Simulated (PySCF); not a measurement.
## Dipole response of Db⁹⁷⁺ (dubnium, charge +97)

[He] 2s2 2p4, high-spin 3P determinant. Calculation: PySCF 2.14, in an uncontracted even-tempered set (17 s from 93 bohr⁻², ratio 2.2; 14 p from 120 bohr⁻², ratio 2.2; 5 d from 460 bohr⁻², ratio 2.4; 5 f from 690 bohr⁻², ratio 2.4; 4 g from 1000 bohr⁻², ratio 2.4); scalar relativity by spin-free X2C-1e. Coupled (time-dependent) response in atomic units; α is the mean over directions.

```csv
method,mean α (bohr³),"α xx, yy, zz",C₆ (like pair),S(−4)
UHF,7.787e-06,"9.241e-06, 4.879e-06, 9.241e-06",2.693e-08,6.127e-11
```

S(−4) is the Cauchy moment in α(ω) = α(0) + S(−4) ω² + …

Spin-orbit coupling is absent.

α(iu) at UHF:

| u (hartree) | α(iu) (bohr³) |
| --- | --- |
| 0 | 7.787e-06 |
| 60.0 | 7.578e-06 |
| 120 | 7.070e-06 |
| 240 | 5.916e-06 |
| 360 | 5.034e-06 |
| 480 | 4.379e-06 |
| 600 | 3.851e-06 |
| 900 | 2.841e-06 |
| 1200 | 2.125e-06 |
| 1800 | 1.260e-06 |
| 3000 | 5.631e-07 |

A single London oscillator, α(iu) = α/(1 + u²/ω²), gives C₆ = (3/4) ω α². Matching the computed C₆ needs ω = 4 × 2.693e-08 / (3 × 7.787e-06²) = 592 hartree.

For an ion, C₆ is the dispersion term alone; charge-induced terms of lower order in 1/R come first.

The components differ because the open shell of this determinant is not spherical; for a pure term their mean is the scalar polarisability.

Spin-orbit coupling is strong in this species (close to jj coupling), so the high-spin LS determinant is a model state, not a physical level.
